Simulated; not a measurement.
CH₆BPSiZn, SMILES `PB1C[SiH]1[ZnH]`. Charge 0, multiplicity 1.

```xyz
11

P    -1.584    1.169   -1.769
B    -0.416    0.275   -0.649
C     0.152   -1.136   -0.502
Si   -0.167   -0.276    1.213
Zn    1.769   -0.013    2.509
H    -0.952    1.100   -3.034
H    -1.315    2.522   -1.473
H    -0.331   -2.006   -0.942
H     1.239   -1.225   -0.547
H    -1.469   -0.588    1.868
H     3.075    0.178    3.326
```

Q: What are the harmonic wavenumbers in cm⁻¹ at PBE0-D4/def2-TZVP (finite differences of forces, unscaled)? (Estimate.)

A: the program gave: 40, 89, 127, 221, 267, 315, 397, 413, 438, 456, 507, 577, 615, 694, 725, 800, 852, 910, 1107, 1191, 1369, 1870, 2192, 2427, 2462, 3100, 3170.

Q: Is this a minimum?

A: Yes, all 27 modes are real.

Q: Give the ideal-gas thermochemistry at 298.15 K and 1 bar (rigid rotor, harmonic oscillator; point group C1, symmetry number 1).

A: Zero-point energy 163.5 kJ/mol; H(298) − E = 188.7 kJ/mol; entropy 390.5 J/(mol·K), of which translation 171.6, rotation 122.2, vibration 96.7; G(298) − E = 72.3 kJ/mol. Modes under 100 cm⁻¹ are hindered rotations or soft bends, so the harmonic entropy is rough.

Q: And at 400, 500, 600, 800 and 1000 K?

A: 
| T (K) | H − E (kJ/mol) | S (J/mol/K) | G − E (kJ/mol) |
| --- | --- | --- | --- |
| 400 | 203.5 | 433.0 | 30.3 |
| 500 | 219.9 | 469.4 | -14.8 |
| 600 | 237.6 | 501.7 | -63.4 |
| 800 | 276.1 | 557.0 | -169.5 |
| 1000 | 317.7 | 603.4 | -285.6 |

Wall-clock times of runs on this molecule (11 atoms): PBE0-D4/def2-TZVP relaxation, 97 s; PBE0-D4/def2-TZVP vibrational analysis, 4.2 min. They ran on 4 threads of Arm Neoverse V1. The hosts were shared, and the program was a development build.
